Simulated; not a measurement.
Reaction (ligand exchange at a Ga–O bond): `[Cl][Ga-]1([Cl])[O]C=CC=[O+]1` + CH₃OH → `C[O][Ga]([Cl])[Cl]` + `O=C/C=C\O`

Gas-phase electronic energies from the program, PBE0-D4/def2-TZVP geometries. CCSD(T)/CBS is the MP2 limit (def2-TZVPP, def2-QZVPP) plus CCSD(T) − MP2 in def2-TZVPP, frozen cores. This one scheme is used for every species. DFT in def2-TZVPP. B3LYP here is the variant with VWN-RPA as its local correlation; programs differ in this. For Ga outer-core shells are correlated without core-valence functions, which leaves a few kJ/mol of doubt a bond. Scalar relativity is left out up to krypton. Each species was taken in one conformer, which may not be the lowest.

| level | ΔE (kcal/mol) |
| --- | --- |
| B3LYP-D4 | 26.3 |
| CAM-B3LYP-D4 | 26.8 |
| MP2/def2-TZVPP | 26.5 |
| HF/CBS(def2) | 32.8 |

Task: What does CCSD(T)/CBS give? (An estimate is asked.)

Result: Computed: +26.5 kcal/mol. The listed levels differ from it by -0.2, 0.3, 0.0, 6.3 kcal/mol.

Largest T1 diagnostic among the species: 0.018.

From r2SCAN to r2SCAN0 (25 % exact exchange), in def2-TZVPP and without D4, ΔE moves by +2.3 kcal/mol. The D4 term adds +2.8 kcal/mol with B3LYP and +1.6 kcal/mol with PBE0; it sums over pairs of atoms, weighted by their polarisabilities, and B3LYP, whose exchange is more repulsive, gets the larger term.

CCSD(T)/CBS has its own doubt, a few kJ/mol and more with outer-core shells, so smaller differences from it don't rank the levels.

Wall times of runs on species here (6 to 11 atoms): CAM-B3LYP-D4/def2-TZVPP single point (4 runs), 1.4 to 4 s each on 2 to 4 threads, plus one NVIDIA H100 GPU for one of the runs; PBE0-D4/def2-TZVP vibrational analysis (4 runs), 29 s to 3 min each on 2 to 4 threads, plus one NVIDIA H100 GPU for one of the runs. The processor was Intel Xeon Platinum 8259CL (where recorded). Some hosts and some GPUs were shared, and the program was a development build.
